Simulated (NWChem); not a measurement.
|  | SMILES | formula | geometry optimised at |
|---|---|---|---|
| A | C[Si](Cl)(Cl)Cl | CH3Cl3Si | PBE0/def2-SVP |
| B | [F][Zn][O][SiH3] | ZnSiH3OF | PBE0/def2-SVP |
| C | [CH3][TiH3] | CH6Ti | PBE0/def2-SVP |
| D | [CH3][BiH2] | CH5Bi | PBE-D3(BJ)/def2-SVP |

Task: Rank by lowest singlet excitation energy, lowest first, as NWChem gives it at PBE/def2-SVP, TDA; def2 core potentials past Kr. Flexible species stand in one conformer each, which need not be the lowest.

Result: C (3.32 eV), B (4.61 eV), D (5.92 eV), A (7.23 eV)
